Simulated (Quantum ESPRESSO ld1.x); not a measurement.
The run below uses ld1.x (Quantum ESPRESSO 7.5).

```
 &input
    zed=103.0,
    iswitch=1,
    rel=2,
    dft='SLA-VWN',
    config='[Rn] 5f12 6d1 7p1',
    rel_dist='energy',
    verbosity='high',
    lsmall=.true.,
    prefix='ld1',
    max_out_wfc=37,
    file_charge='ld1.rho',
 /
```

Command: `OMP_NUM_THREADS=1 ld1.x < ld1.in > ld1.out`

It prints (banner and zero overlaps left out):

```
     Program LD1 v.7.5 starts

     --------------------------- All-electron run ----------------------------

     dirac relativistic calculation

     atomic number is103.00
     dft =SLA-VWN   lsd =0 sic =0 latt =0  beta=0.20 tr2=1.0E-14
     Exchange-correlation= SLA-VWN
                           (   1   2   0   0   0   0   0)
     mesh =2155 r(mesh) =  99.21319 a.u. xmin = -8.00 dx = 0.00800
     1 Ry =  13.60569312 eV, c = 137.03599908

     n l j   nl                  e(Ry)          e(Ha)          e(eV)
     Spin orbit split results
     1 0 0.5 1S 1( 2.00)  -11302.475613830   -5651.237806915-153778.0147319
     2 0 0.5 2S 1( 2.00)   -2210.451491845   -1105.225745923 -30074.7246613
     2 1 0.5 2P 1( 2.00)   -2137.670748460   -1068.835374230 -29084.4922015
     2 1 1.5 2P 1( 4.00)   -1635.024876227    -817.512438113 -22245.6467144
     3 0 0.5 3S 1( 2.00)    -579.361827720    -289.680913860  -7882.6192351
     3 1 0.5 3P 1( 2.00)    -546.586995268    -273.293497634  -7436.6949226
     3 1 1.5 3P 1( 4.00)    -427.372271752    -213.686135876  -5814.6959787
     4 0 0.5 4S 1( 2.00)    -159.064300842     -79.532150421  -2164.1800641
     4 1 0.5 4P 1( 2.00)    -143.899801550     -71.949900775  -1957.8565404
     4 1 1.5 4P 1( 4.00)    -111.084093142     -55.542046571  -1511.3760821
     3 2 1.5 3D 1( 4.00)    -378.447451694    -189.223725847  -5149.0398909
     3 2 2.5 3D 1( 6.00)    -356.154818180    -178.077409090  -4845.7331604
     5 0 0.5 5S 1( 2.00)     -39.623199168     -19.811599584   -539.1010884
     5 1 0.5 5P 1( 2.00)     -33.266057371     -16.633028685   -452.6077680
     5 1 1.5 5P 1( 4.00)     -24.467851386     -12.233925693   -332.9020773
     4 2 1.5 4D 1( 4.00)     -87.949641401     -43.974820701  -1196.6158312
     4 2 2.5 4D 1( 6.00)     -82.248864256     -41.124432128  -1119.0528068
     6 0 0.5 6S 1( 2.00)      -7.961069704      -3.980534852   -108.3158713
     5 2 1.5 5D 1( 4.00)     -15.361871581      -7.680935790   -209.0089105
     5 2 2.5 5D 1( 6.00)     -14.069968511      -7.034984255   -191.4316738
     4 3 2.5 4F 1( 6.00)     -51.740912873     -25.870456437   -703.9709825
     4 3 3.5 4F 1( 8.00)     -50.128832111     -25.064416056   -682.0375063
     6 1 0.5 6P 1( 2.00)      -5.955316626      -2.977658313    -81.0262105
     6 1 1.5 6P 1( 4.00)      -4.423257512      -2.211628756    -60.1814843
     5 3 2.5 5F 1( 6.00)      -3.856924250      -1.928462125    -52.4761277
     5 3 3.5 5F 1( 6.00)      -3.643572569      -1.821786284    -49.5733302
     6 2 1.5 6D 1( 1.00)      -2.241045921      -1.120522960    -30.4909831
     6 2 2.5 6D 1( 0.00)      -2.119445609      -1.059722804    -28.8365265
     7 1 0.5 7P 1( 1.00)      -1.700709154      -0.850354577    -23.1393268
     7 1 1.5 7P 1( 0.00)      -1.448887665      -0.724443833    -19.7131209
     Averaged results
     1 0     1S 1( 2.00)  -11302.475613830   -5651.237806915-153778.0147319
     2 0     2S 1( 2.00)   -2210.451491845   -1105.225745923 -30074.7246613
     2 1     2P 1( 6.00)   -1802.573500304    -901.286750152 -24525.2618768
     3 0     3S 1( 2.00)    -579.361827720    -289.680913860  -7882.6192351
     3 1     3P 1( 6.00)    -467.110512924    -233.555256462  -6355.3622934
     4 0     4S 1( 2.00)    -159.064300842     -79.532150421  -2164.1800641
     4 1     4P 1( 6.00)    -122.022662611     -61.011331306  -1660.2029015
     3 2     3D 1(10.00)    -365.071871585    -182.535935793  -4967.0558526
     5 0     5S 1( 2.00)     -39.623199168     -19.811599584   -539.1010884
     5 1     5P 1( 6.00)     -27.400586714     -13.700293357   -372.8039742
     4 2     4D 1(10.00)     -84.529175114     -42.264587557  -1150.0780165
     6 0     6S 1( 2.00)      -7.961069704      -3.980534852   -108.3158713
     5 2     5D 1(10.00)     -14.586729739      -7.293364869   -198.4625685
     4 3     4F 1(14.00)     -50.819723866     -25.409861933   -691.4375675
     6 1     6P 1( 6.00)      -4.933943884      -2.466971942    -67.1297264
     5 3     5F 1(12.00)      -3.735009004      -1.867504502    -50.8173863
     6 2     6D 1( 1.00)      -2.168085733      -1.084042867    -29.4983092
     7 1     7P 1( 1.00)      -1.532828162      -0.766414081    -20.8551896

     final scf error:  3.6E-15 reached in  35 iterations

     Etot =  -75528.507061 Ry,  -37764.253531 Ha,-1027617.689114 eV

     Ekin =  100409.717961 Ry,   50204.858981 Ha, 1366143.809148 eV
     Encl = -202149.774446 Ry, -101074.887223 Ha,-2750387.795988 eV
     Eh   =   27362.034266 Ry,   13681.017133 Ha,  372279.441449 eV
     Exc  =   -1150.484843 Ry,    -575.242422 Ha,  -15653.143722 eV

     normalization and overlap integrals

     s(1S/1S) =  1.000000  <r> =   0.0114  <r2> =    0.0002  r(max) =   0.0065
     LC norm =  0.83212629 + SC norm =  0.16787371 =  1.00000000
     s(2S/2S) =  1.000000  <r> =   0.0469  <r2> =    0.0027  r(max) =   0.0400
     LC norm =  0.95948661 + SC norm =  0.04051339 =  1.00000000
     s(2P/2P) =  1.000000  <r> =   0.0373  <r2> =    0.0018  r(max) =   0.0284
     LC norm =  0.95935259 + SC norm =  0.04064741 =  1.00000000
     s(2P/2P) =  1.000000  <r> =   0.0492  <r2> =    0.0030  r(max) =   0.0381
     LC norm =  0.96753191 + SC norm =  0.03246809 =  1.00000000
     s(3S/3S) =  1.000000  <r> =   0.1231  <r2> =    0.0175  r(max) =   0.1150
     LC norm =  0.98589979 + SC norm =  0.01410021 =  1.00000000
     s(3P/3P) =  1.000000  <r> =   0.1149  <r2> =    0.0156  r(max) =   0.1062
     LC norm =  0.98594164 + SC norm =  0.01405836 =  1.00000000
     s(3P/3P) =  1.000000  <r> =   0.1361  <r2> =    0.0216  r(max) =   0.1256
     LC norm =  0.98837211 + SC norm =  0.01162789 =  1.00000000
     s(4S/4S) =  1.000000  <r> =   0.2652  <r2> =    0.0796  r(max) =   0.2539
     LC norm =  0.99465608 + SC norm =  0.00534392 =  1.00000000
     s(4P/4P) =  1.000000  <r> =   0.2620  <r2> =    0.0784  r(max) =   0.2499
     LC norm =  0.99476480 + SC norm =  0.00523520 =  1.00000000
     s(4P/4P) =  1.000000  <r> =   0.3021  <r2> =    0.1037  r(max) =   0.2886
     LC norm =  0.99570685 + SC norm =  0.00429315 =  1.00000000
     s(3D/3D) =  1.000000  <r> =   0.1166  <r2> =    0.0160  r(max) =   0.0965
     LC norm =  0.98846643 + SC norm =  0.01153357 =  1.00000000
     s(3D/3D) =  1.000000  <r> =   0.1226  <r2> =    0.0175  r(max) =   0.1012
     LC norm =  0.98901951 + SC norm =  0.01098049 =  1.00000000
     s(5S/5S) =  1.000000  <r> =   0.5343  <r2> =    0.3196  r(max) =   0.5134
     LC norm =  0.99808868 + SC norm =  0.00191132 =  1.00000000
     s(5P/5P) =  1.000000  <r> =   0.5488  <r2> =    0.3386  r(max) =   0.5217
     LC norm =  0.99820019 + SC norm =  0.00179981 =  1.00000000
     s(5P/5P) =  1.000000  <r> =   0.6316  <r2> =    0.4481  r(max) =   0.5977
     LC norm =  0.99856656 + SC norm =  0.00143344 =  1.00000000
     s(4D/4D) =  1.000000  <r> =   0.2948  <r2> =    0.1001  r(max) =   0.2751
     LC norm =  0.99592324 + SC norm =  0.00407676 =  1.00000000
     s(4D/4D) =  1.000000  <r> =   0.3061  <r2> =    0.1077  r(max) =   0.2840
     LC norm =  0.99613230 + SC norm =  0.00386770 =  1.00000000
     s(6S/6S) =  1.000000  <r> =   1.1482  <r2> =    1.4707  r(max) =   1.0632
     LC norm =  0.99950716 + SC norm =  0.00049284 =  1.00000000
     s(5D/5D) =  1.000000  <r> =   0.6836  <r2> =    0.5306  r(max) =   0.6321
     LC norm =  0.99879225 + SC norm =  0.00120775 =  1.00000000
     s(5D/5D) =  1.000000  <r> =   0.7109  <r2> =    0.5738  r(max) =   0.6526
     LC norm =  0.99887129 + SC norm =  0.00112871 =  1.00000000
     s(4F/4F) =  1.000000  <r> =   0.2873  <r2> =    0.0957  r(max) =   0.2363
     LC norm =  0.99647503 + SC norm =  0.00352497 =  1.00000000
     s(4F/4F) =  1.000000  <r> =   0.2926  <r2> =    0.0992  r(max) =   0.2401
     LC norm =  0.99656121 + SC norm =  0.00343879 =  1.00000000
     s(6P/6P) =  1.000000  <r> =   1.2566  <r2> =    1.7700  r(max) =   1.1335
     LC norm =  0.99959127 + SC norm =  0.00040873 =  1.00000000
     s(6P/6P) =  1.000000  <r> =   1.4956  <r2> =    2.5062  r(max) =   1.3408
     LC norm =  0.99971167 + SC norm =  0.00028833 =  1.00000000
     s(5F/5F) =  1.000000  <r> =   0.9245  <r2> =    1.0158  r(max) =   0.7477
     LC norm =  0.99931438 + SC norm =  0.00068562 =  1.00000000
     s(5F/5F) =  1.000000  <r> =   0.9495  <r2> =    1.0732  r(max) =   0.7659
     LC norm =  0.99934545 + SC norm =  0.00065455 =  1.00000000
     s(6D/6D) =  1.000000  <r> =   2.0030  <r2> =    4.5591  r(max) =   1.6909
     LC norm =  0.99984622 + SC norm =  0.00015378 =  1.00000000
     s(6D/6D) =  1.000000  <r> =   2.0996  <r2> =    5.0044  r(max) =   1.7883
     LC norm =  0.99986069 + SC norm =  0.00013931 =  1.00000000
     s(7P/7P) =  1.000000  <r> =   3.0451  <r2> =   10.2982  r(max) =   2.7990
     LC norm =  0.99992476 + SC norm =  0.00007524 =  1.00000000
     s(7P/7P) =  1.000000  <r> =   3.4868  <r2> =   13.4844  r(max) =   3.2585
     LC norm =  0.99993925 + SC norm =  0.00006075 =  1.00000000

     LC charge = 98.99472269 + SC charge =  1.00527732 =100.00000000

     ------------------------ End of All-electron run ------------------------
```

Run on one thread of a shared host, so times are rough (Intel(R) Xeon(R) Processor @ 2.60GHz): 0.97 s of CPU time, 0.99 s wall, 35 iterations on 2155 mesh points.
